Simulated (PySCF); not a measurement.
C₅H₁₀N₂OSi.
SMILES with atom numbers: `[CH3:1][Si:2]([CH3:3])([CH3:4])[c:5]1[n:6][n:7][cH:8][o:9]1`

Geometry (GFN2-xTB, Å), atoms numbered from 1 in this order:
```xyz
19
C5H10N2OSi angstrom
C     -1.3091   -1.3374   -1.1822
Si    -0.6332    0.0241   -0.0372
C     -1.4272   -0.0569    1.6904
C     -0.8098    1.7532   -0.8160
C      1.2229   -0.2891    0.1805
N      1.7914   -1.3451    0.6698
N      3.1240   -1.1471    0.6368
C      3.3063    0.0220    0.1285
O      2.1526    0.6280   -0.1863
H     -2.3832   -1.2429   -1.3099
H     -0.8565   -1.2958   -2.1689
H     -1.1085   -2.3217   -0.7705
H     -2.5043    0.0675    1.6322
H     -1.2276   -1.0149    2.1607
H     -1.0421    0.7181    2.3472
H     -0.3121    1.8100   -1.7800
H     -0.3803    2.5234   -0.1816
H     -1.8547    2.0030   -0.9720
H      4.2414    0.5108   -0.0491
```

NICS is the negative of the GIAO shielding at a point without a nucleus: at the ring centre (0) and 1 Å above and below it (1); zz is the component along the ring normal. Level: GIAO PBE0/pcSseg-1 (PySCF, non-relativistic, gas phase) on the GFN2-xTB geometry, one conformer.

Ring bond lengths (Å), with Mayer bond orders in brackets: C5–N6 1.295 (1.65), N6–N7 1.348 (1.18), N7–C8 1.288 (1.71), C8–O9 1.341 (1.11), O9–C5 1.356 (1.02).

Give the NICS values of each ring in ppm.

```csv
ring,type,NICS(0),"NICS(1), two faces","NICS(1)zz, two faces",rms pucker (Å),"centre to ring atoms, mean (Å)"
C5–N6–N7–C8–O9,5-membered ring with 2 N and O; formal bonds all aromatic,-11.3,-11.7 / -11.7,-30.5 / -30.5,0.00,1.13
```

What do they say, and how far can they be read as aromaticity?

- C5–N6–N7–C8–O9: mean NICS(1)zz -30.5 ppm, shielded, aromatic by this magnetic criterion (flat ring, no four-coordinate atom).

What does the geometric index give? HOMA takes Krygowski's 1993 parameters.

- C5–N6–N7–C8–O9: HOMA 0.45; the largest term is that of O9–C5, α(R − Ropt)² = 1.32.

What are the shieldings of the ring atoms and their hydrogens in the same run (means over atoms taken as equivalent)?

```
atoms                          environment  σ isotropic (ppm)  principal values of the symmetric part, first atom (ppm)
   C5          substituted aromatic carbon               11.6                                         -83.9, 23.8, 94.9
   N6               pyridine-type nitrogen             -102.0                                     -360.3, -124.4, 178.7
   N7               pyridine-type nitrogen              -87.4                                     -333.7, -110.6, 182.1
   C8  aromatic CH next to a ring nitrogen               27.2                                         -67.3, 51.8, 97.2
   O9                    furan-type oxygen              -11.4                                      -127.6, -98.8, 192.0
  H19                    aromatic hydrogen              23.38                                          20.7, 23.7, 25.7
```

Cost: about 1.6 min of CPU time on one thread; the machine was shared, so the figure is rough. This is the whole shielding run at PBE0/pcSseg-1, SCF included.
